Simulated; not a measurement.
The numbers below are computed, except where a source is named.
U3+, 89 electrons, occupied as [Rn] 5f3.

Level of theory: Dirac Kohn-Sham, PBE, spin-unpolarised, spherical densities, point nucleus; open shells are shared between the two j in proportion to 2j + 1 (a radial shooting solver on a logarithmic mesh with Libxc functionals).

Energy parts (eV):
| part | energy |
|---|---|
| total | -764137.01 |
| kinetic | 937871.53 |
| electron-nucleus | -1971951.32 |
| Hartree | 282952.09 |
| exchange-correlation | -13009.30 |

Orbitals (lengths in bohr, moments of r in powers of bohr; r(90%) holds 90 % of the orbital's charge):
| orbital | occ. | eigenvalue (eV) | r(90%) | <r^2> | <1/r> |
|---|---|---|---|---|---|
| 1s1/2 | 2 | -115858.0 | 0.0253 | 0.0002613 | 123.1 |
| 2s1/2 | 2 | -21654.77 | 0.0894 | 0.003852 | 31.09 |
| 2p1/2 | 2 | -20875.62 | 0.0775 | 0.002656 | 30.97 |
| 2p3/2 | 4 | -17045.77 | 0.0910 | 0.003822 | 22.79 |
| 3s1/2 | 2 | -5482.699 | 0.217 | 0.02492 | 11.30 |
| 3p1/2 | 2 | -5129.930 | 0.209 | 0.02240 | 11.19 |
| 3p3/2 | 4 | -4247.437 | 0.235 | 0.02853 | 9.030 |
| 3d3/2 | 4 | -3691.435 | 0.210 | 0.02141 | 8.933 |
| 3d5/2 | 6 | -3512.513 | 0.217 | 0.02304 | 8.498 |
| 4s1/2 | 2 | -1413.697 | 0.458 | 0.1157 | 4.841 |
| 4p1/2 | 2 | -1255.008 | 0.462 | 0.1155 | 4.725 |
| 4p3/2 | 4 | -1024.956 | 0.513 | 0.1430 | 3.983 |
| 4d3/2 | 4 | -773.0017 | 0.521 | 0.1425 | 3.802 |
| 4d5/2 | 6 | -730.7214 | 0.536 | 0.1513 | 3.650 |
| 4f5/2 | 6 | -399.6920 | 0.546 | 0.1453 | 3.382 |
| 4f7/2 | 8 | -388.6791 | 0.554 | 0.1496 | 3.325 |
| 5s1/2 | 2 | -331.3503 | 0.943 | 0.4984 | 2.145 |
| 5p1/2 | 2 | -269.8877 | 0.989 | 0.5424 | 2.031 |
| 5p3/2 | 4 | -215.5334 | 1.10 | 0.6725 | 1.757 |
| 5d3/2 | 4 | -125.8373 | 1.26 | 0.8563 | 1.533 |
| 5d5/2 | 6 | -117.7848 | 1.31 | 0.9128 | 1.476 |
| 6s1/2 | 2 | -70.1432 | 2.08 | 2.404 | 0.9068 |
| 6p1/2 | 2 | -52.2930 | 2.34 | 2.984 | 0.8060 |
| 6p3/2 | 4 | -43.1377 | 2.64 | 3.813 | 0.6974 |
| 5f5/2 | 1.28571 | -26.0127 | 2.24 | 2.374 | 0.9470 |
| 5f7/2 | 1.71429 | -25.1376 | 2.30 | 2.495 | 0.9241 |
| 6d3/2 | 0 | -22.6901 | 3.68 | 7.116 | 0.5039 |
| 6d5/2 | 0 | -21.8703 | 3.80 | 7.594 | 0.4862 |
| 7s1/2 | 0 | -21.7981 | 4.61 | 11.97 | 0.3881 |

The highest occupied level is 5f7/2 at -25.138 eV. Summed over all electrons, <r^2> = 52.07 bohr^2, which gives a Langevin (diamagnetic) susceptibility term of -41.2 x 10^-6 cm^3/mol.

Run on one thread of a shared host, so times are rough (Arm Neoverse N1): 0.31 s of CPU time, 0.31 s wall, 15 iterations on 2585 mesh points.
